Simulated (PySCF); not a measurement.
Someone meant to run M062X/6-31G*, TDA (PySCF) on FS, charge -1, singlet, geometry from GFN2-xTB (a state made from the parent by changing its charge).

The PySCF input:
```python
from pyscf import gto, scf, dft, tdscf

mol = gto.M(
    atom='''
F    -0.000000   -0.000000   -1.116780
S     0.000000    0.000000    0.628189
''',
    basis='6-31g*',
    charge=-1,
    spin=0,
    verbose=4,
)

mf = dft.RKS(mol)
mf.xc = 'm062x'
mf.kernel()
td = mf.TDA()
td.nstates = 5
td.analyze()
td.kernel()
```

What the program printed (banner, timings and long lists left out):

```
direct_scf_tol = 1e-13
XC library pyscf.dft.libxc version 7.1.2
    S. Lehtola, C. Steigemann, M. J. T. Oliveira, and M. A. L. Marques,  SoftwareX 7, 1–5 (2018)
XC functionals = m062x
    Y. Zhao and D. G. Truhlar,  Theor. Chem. Acc. 120, 215 (2008)
    Y. Zhao and D. G. Truhlar,  Theor. Chem. Acc. 120, 215 (2008)
radial grids:
    Treutler-Ahlrichs [JCP 102, 346 (1995); DOI:10.1063/1.469408] (M4) radial grids

becke partition: Becke, JCP 88, 2547 (1988); DOI:10.1063/1.454033
pruning grids: <function nwchem_prune>
grids dens level: 3
symmetrized grids: False
atomic radii adjust function: <function treutler_atomic_radii_adjust>
small_rho_cutoff = 0
Set gradient conv threshold to 3.16228e-05
Initial guess from minao.
tot grids = 33144
init E= -497.753574427495
  HOMO = -0.271767585759502  LUMO = -0.125822208254964  gap/eV = 3.97138
cycle= 1 E= -497.896939303425  delta_E= -0.143  |g|= 0.447  |ddm|=  1.5
  HOMO = 0.032575374581599  LUMO = 0.316332482456284  gap/eV = 7.72142
cycle= 2 E= -497.904594879226  delta_E= -0.00766  |g|= 0.462  |ddm|= 0.697
  HOMO = 0.00207406571951261  LUMO = 0.276032418635968  gap/eV = 7.45479
cycle= 3 E= -497.936601461283  delta_E= -0.032  |g|= 0.0502  |ddm|= 0.262
  HOMO = -0.0129592793099988  LUMO = 0.264885989877484  gap/eV = 7.56055
cycle= 4 E= -497.937301768769  delta_E= -0.0007  |g|= 0.0123  |ddm|= 0.0786
  HOMO = -0.0110413193609796  LUMO = 0.266802617970768  gap/eV = 7.56052
cycle= 5 E= -497.937336504632  delta_E= -3.47e-05  |g|= 0.00184  |ddm|= 0.0142
  HOMO = -0.0112817769505963  LUMO = 0.266518547508572  gap/eV = 7.55933
cycle= 6 E= -497.937337328676  delta_E= -8.24e-07  |g|= 0.000382  |ddm|= 0.00167
  HOMO = -0.0112491431426116  LUMO = 0.26653413214655  gap/eV = 7.55887
cycle= 7 E= -497.937337368135  delta_E= -3.95e-08  |g|= 9.46e-05  |ddm|= 0.000458
  HOMO = -0.0112452951537158  LUMO = 0.266535488771231  gap/eV = 7.55880
cycle= 8 E= -497.937337370498  delta_E= -2.36e-09  |g|= 5.94e-06  |ddm|= 7.76e-05
  HOMO = -0.0112451146549593  LUMO = 0.266535731915889  gap/eV = 7.55880
cycle= 9 E= -497.937337370511  delta_E= -1.26e-11  |g|= 1.06e-06  |ddm|= 1.06e-05
  HOMO = -0.0112450410426785  LUMO = 0.266535689867901  gap/eV = 7.55880
Extra cycle  E= -497.93733737051  delta_E= 5.68e-13  |g|= 1.09e-06  |ddm|= 1.56e-06
converged SCF energy = -497.93733737051
Traceback (most recent call last):
  File "input.py", line 19, in <module>
  File "site-packages/pyscf/tdscf/rhf.py", line 416, in analyze
TypeError: unsupported operand type(s) for *: 'NoneType' and 'float'
```

**Question.** Why isn't this the intended calculation, and what should change?

**Answer.** td.analyze() was called ahead of td.kernel(). The run stops with an error: `TypeError: unsupported operand type(s) for *: 'NoneType' and 'float'`. Mend: kernel first.
```diff
 td.nstates = 5
+td.kernel()
 td.analyze()
-td.kernel()
```
The mended run converges to -497.93734 Eh.
